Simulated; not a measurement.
Results of a calculation; reference values are marked as such.
Species: Mg2+. Configuration: [He] 2s1.5 2p6 3p0.5 (fractional occupations, a model configuration). Level of theory: non-relativistic Kohn-Sham, PBE, spin-polarised, spherical densities, point nucleus; open shells are filled with parallel spins first (a radial shooting solver on a logarithmic mesh with Libxc functionals).

Local quantities along the radius. ELF = 1/(1 + alpha^2) is the electron localisation function; alpha = (tau - tau_W)/tau_unif compares the Pauli kinetic energy density with that of the uniform gas (summed over spins).

r (bohr),ELF,alpha
0.009822,1.000,0.009020
0.01259,1.000,0.009866
0.016,1.000,0.01102
0.0205,1.000,0.01277
0.02607,1.000,0.01531
0.0334,1.000,0.01948
0.04246,0.999,0.02624
0.05441,0.998,0.03887
0.06973,0.996,0.06416
0.08864,0.986,0.1180
0.1136,0.939,0.2552
0.1444,0.736,0.5986
0.1851,0.349,1.366
0.2352,0.203,1.982
0.3015,0.323,1.448
0.3863,0.618,0.7863
0.4911,0.788,0.5190
0.6293,0.837,0.4418
0.8,0.815,0.4770
1.025,0.683,0.6815
1.303,0.303,1.515
1.67,0.038,5.040
2.14,0.049,4.384
2.721,0.182,2.121
3.486,0.185,2.100
4.432,0.083,3.316
5.68,0.014,8.245
7.22,0.001,33.94

On this mesh the ELF has minima near r = 0.24, 1.9 bohr, which separate the shells, and maxima near 0.63 (0.84), 3.1 (0.21).

The calculation behind this took 0.09 s of wall time on one thread of Intel Xeon Platinum 8375C. The host was shared, so the time is rough.
